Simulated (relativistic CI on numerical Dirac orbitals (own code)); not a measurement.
## Mc52+: q coefficients and field-shift factors

Calculated at this level of theory: Dirac-Coulomb-Breit CI, KLI orbitals optimised for each configuration, derivatives by finite differences, unscaled Slater integrals, QED left out (own radial code, finite nucleus).

Configuration list (outside the closed core [Kr] 4d10 4f14): 5s²5p, 5s²5d, 5s5p², 5p³, 5s²5f, 5s5p5d, 5s5p5f, 5p5d². Levels of other configurations are missing.

With x = (α/α₀)² − 1 an excitation energy changes as ω = ω₀ + qx; K = 2q/ω₀ is the relative enhancement. Terms are leading LS components, so labels can repeat. The field-shift factor is F = δν/δ⟨r²⟩ for the transition from the lowest level.

Lowest level 5s²5p ²P°1/2.

| Level | ω₀ (cm⁻¹) | q (cm⁻¹) | F (GHz/fm²) |
| --- | --- | --- | --- |
| 5s5p² ⁴P1/2 | 989371 | 197200 | -36300 |
| 5s²5p ²P°3/2 | 2661157 | 4.888e+06 | -12400 |
| 5s5p² ⁴P3/2 | 3532787 | 5.071e+06 | -48300 |
| 5s5p² ²D5/2 | 3606553 | 5.077e+06 | -48200 |
| 5s5p² ²D3/2 | 3694624 | 5.034e+06 | -47300 |
| 5s5p² ²P1/2 | 3702729 | 5.025e+06 | -47900 |
| 5s²5d ²D3/2 | 4184695 | 4.967e+06 | -12400 |
| 5s²5d ²D5/2 | 4617946 | 5.46e+06 | -11900 |
| 5p³ ²P°3/2 | 4674072 | 5.271e+06 | -83200 |
| 5s5p5d ⁴F°3/2 | 4993799 | 5.186e+06 | -48300 |
| 5s5p5d ⁴F°5/2 | 5065190 | 5.2e+06 | -48100 |
| 5s5p5d ⁴D°1/2 | 5155896 | 5.158e+06 | -48000 |
| 5s5p5d ²P°3/2 | 5167082 | 5.146e+06 | -48300 |
| 5s5p5d ⁴P°5/2 | 5487916 | 5.633e+06 | -47800 |
| 5s5p5d ²F°7/2 | 5547691 | 5.657e+06 | -47800 |
| 5s5p5d ²F°5/2 | 5585649 | 5.63e+06 | -47800 |
| 5s5p5d ²P°3/2 | 5599720 | 5.635e+06 | -48400 |
| 5s5p² ⁴P5/2 | 6232472 | 9.946e+06 | -60400 |
| 5s5p² ²S1/2 | 6363221 | 9.927e+06 | -60200 |
| 5s5p² ²P3/2 | 6377858 | 9.876e+06 | -59700 |
| 5s²5f ²F°5/2 | 6392918 | 5.477e+06 | -11500 |
| 5s²5f ²F°7/2 | 6523211 | 5.591e+06 | -11500 |
| 5s5p5f ⁴G5/2 | 7252992 | 5.63e+06 | -47400 |

At this charge energies of transitions that change n are usually good to better than 1 %, and those within a shell (Δn = 0) to a few per cent.

Problem. Which transition from the lowest level has the largest |K|?

Solution. 5s²5p ²P°3/2 at 2661157 cm⁻¹, K = 3.67.
